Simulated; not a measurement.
Consider the ligand exchange at the Si–C bond: `CC([SiH3])[SiH3]` + `OC(O)Cl` → `OC(Cl)O[SiH3]` + `CC[SiH3]`.

Isolated molecules relaxed with PBE0-D4/def2-TZVP; ΔE leaves out vibrations. CCSD(T)/CBS adds triple-zeta CCSD(T) − MP2 to the extrapolated MP2 energy (def2 sets, frozen cores). Functionals use def2-TZVPP. B3LYP here is the variant with VWN-RPA as its local correlation; programs differ in this. HSE06 is defined as in plane-wave codes. One conformer a species, not always the lowest.

```
           level  ΔE (kJ/mol)  difference from CCSD(T)/CBS
      r2SCAN0-D4        -85.5                         -0.5
        HSE06-D4        -77.0                          8.0
    CAM-B3LYP-D4        -93.3                         -8.3
        PBE-QIDH        -83.0                          2.0
           B3LYP        -95.4                        -10.4
           BHLYP        -99.8                        -14.8
CCSD(T)/def2-SVP        -81.8                          3.2
   HF/def2-TZVPP       -108.5                        -23.5
  MP2/def2-TZVPP        -85.6                         -0.6
 CCSD/def2-TZVPP        -88.3                         -3.3
     CCSD(T)/CBS        -85.0                            0
```

Largest T1 diagnostic among the species: 0.012.

In def2-TZVPP, CCSD(T) changes the Hartree–Fock value by +23.2 kJ/mol (the triples alone add +3.0 kJ/mol) and MP2 changes it by +22.8 kJ/mol. The D4 term adds +5.5 kJ/mol with B3LYP and +2.9 kJ/mol with PBE0; it sums over pairs of atoms, weighted by their polarisabilities, and B3LYP, whose exchange is more repulsive, gets the larger term. From BLYP to BHLYP (50 % exact exchange), in def2-TZVPP and without D4, ΔE moves by −5.1 kJ/mol.

CCSD(T)/CBS has its own doubt, a few kJ/mol and more with outer-core shells, so smaller differences from it don't rank the levels.

Wall times of runs on species here (7 to 14 atoms): PBE0-D4/def2-TZVPP single point (4 runs), 2.1 to 6 s each; CCSD(T)/def2-SVP single point (4 runs), 1.8 to 6 s each; CAM-B3LYP-D4/def2-TZVPP single point (4 runs), 2.4 to 4.8 s each; B3LYP-D4/def2-TZVPP single point (4 runs), 2.6 to 9 s each; PBE0-D4/def2-TZVP relaxation (4 runs), 15 to 63 s each; PBE0-D4/def2-TZVP vibrational analysis (4 runs), 63 s to 3.6 min each. They ran on 2 to 4 threads of Arm Neoverse V1 or Arm Neoverse V2 (where recorded). Some hosts were shared, so the times are rough. The program was a development build.
